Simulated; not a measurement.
Gas-phase electronic energies from the program, PBE0-D4/def2-TZVP geometries. CCSD(T)/CBS adds triple-zeta CCSD(T) − MP2 to the extrapolated MP2 energy (def2 sets, frozen cores). This one scheme is used for every species. Functionals use def2-TZVPP. B3LYP here is the variant with VWN-RPA as its local correlation; programs differ in this. Elements past krypton have def2 core potentials. For I outer-core shells are correlated without core-valence functions, which leaves a few kJ/mol of doubt a bond. One conformer a species, not always the lowest.

Consider the ligand exchange at the Si–C bond: `[SiH3]C[SiH2]C=S` + HI → `[SiH3]C[SiH2]I` + `C=S`.

```tsv
species	B3LYP-D4 energy (Eh)
`[SiH3]C[SiH2]C=S`	-1058.32746
HI	-298.40630
`[SiH3]C[SiH2]I`	-919.25116
`C=S`	-437.51349
```

Task: Work out ΔE.

Result: ΔE = (-919.25116) + (-437.51349) − (-1058.32746) − (-298.40630) = -0.03089 Eh = -19.4 kcal/mol. CCSD(T)/CBS gives -21.3 kcal/mol.

Largest T1 diagnostic among the species: 0.016.

In def2-TZVPP, CCSD(T) changes the Hartree–Fock value by +4.1 kcal/mol (the triples alone add +0.5 kcal/mol) and MP2 changes it by +2.5 kcal/mol. From PBE to PBE0 (25 % exact exchange), in def2-TZVPP and without D4, ΔE moves by −1.1 kcal/mol. The D4 term adds +1.6 kcal/mol with B3LYP and +1.0 kcal/mol with PBE0; it sums over pairs of atoms, weighted by their polarisabilities, and B3LYP, whose exchange is more repulsive, gets the larger term.

Wall times of runs on species here (2 to 13 atoms): PBE0-D4/def2-TZVPP single point (4 runs), 0.35 to 5.5 s each; B3LYP-D4/def2-TZVPP single point (4 runs), 0.4 to 8 s each; PBE0-D4/def2-TZVP relaxation (4 runs), 2 to 59 s each; CCSD(T)/def2-TZVPP single point (4 runs), 0.8 s to 4.3 min each. They ran on 2 to 4 threads of Arm Neoverse V1 (where recorded). Some hosts were shared, so the times are rough. The program was a development build.
